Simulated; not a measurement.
Ds, 110 electrons, occupied as [Rn] 5f14 6d8 7s1 6f1 (a chosen configuration; the ground configuration is not known). All-electron calculation, Dirac Kohn-Sham, PBE, spin-unpolarised, spherical densities, point nucleus; open shells fill j = l - 1/2 first. Program: a radial shooting solver on a logarithmic mesh with Libxc functionals.

Spin-orbit splittings of the eigenvalues, e(l+1/2) - e(l-1/2), with zeta = 2 splitting/(2l+1) and mean radii in bohr:

shell  occ.  splitting (eV)  zeta (eV)  <r> j=l-1/2  <r> j=l+1/2
2p        6            9833       6556      0.03247      0.04557
3p        6            2369       1579       0.1020       0.1253
3d       10           411.6      164.6       0.1069       0.1133
4p        6           669.7      446.5       0.2322       0.2751
4d       10           109.6      43.83       0.2667       0.2782
4f       14           31.98      9.136       0.2577       0.2631
5p        6           188.5      125.6       0.4788       0.5641
5d       10           26.78      10.71       0.5998       0.6259
5f       14           5.350      1.529       0.7450       0.7636
6p        6           36.80      24.53        1.050        1.295
6d        8           2.606      1.042        1.765        1.906
6f        1      0.00002450  7.001e-06        17.26        17.27

The run behind this took 0.38 s of wall time on one thread (processor not recorded).
